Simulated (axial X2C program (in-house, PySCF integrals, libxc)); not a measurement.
# Photoelectron levels of TsH by EOM-IP-CCSD

Calculated with an in-house all-electron X2C program for linear molecules (integrals from PySCF): two-component X2C with atomic mean-field Coulomb and Gaunt terms, Gaussian nuclei, basis Ts dyall-cv3z, H dyall-v3z with contracted cores.

R = 2.260 Å (1.150 times 1.965 Å, the PBE0 minimum at charge 0 for the lowest determinant).

Vertical ionisation energies of TsH to the states of TsH⁺:

| Ω of TsH⁺ | vertical IE (eV) | above lowest (cm⁻¹) | ionised spinor | one-hole weight |
| --- | --- | --- | --- | --- |
| 3/2 | 7.942 | 0 | 99% Ts pπ | 0.97 |
| 1/2 | 9.515 | 12686 | 59% H sσ, 21% Ts pσ, 16% Ts pπ | 0.89 |

This point took 24 s on 1 thread of Arm Neoverse N1, on a shared host.

Reference electrons by ω block (each with its −ω partner): 1/2: 31, 3/2: 18, 5/2: 8, 7/2: 2. 18 electrons of TsH correlated (inner shells frozen), 90 natural virtual spinors (a truncated set); levels can be off by some tenths of an eV. Roots sought by Ω: (1/2: 4, 3/2: 3, 5/2: 1); rows need 60 % one-particle weight and stop where some Ω has no more roots. Missing are any skipped roots, higher Ω and states of a further excitation; these come out far too high here and may in truth be low or lowest. T1 of the reference 0.016 (Lee–Taylor). Number of frozen shells: Ts 6 s, 5 p, 3 d, 2 f; H none. Large amplitudes in the reference (orbital relaxation or multireference character) lower the reliability.
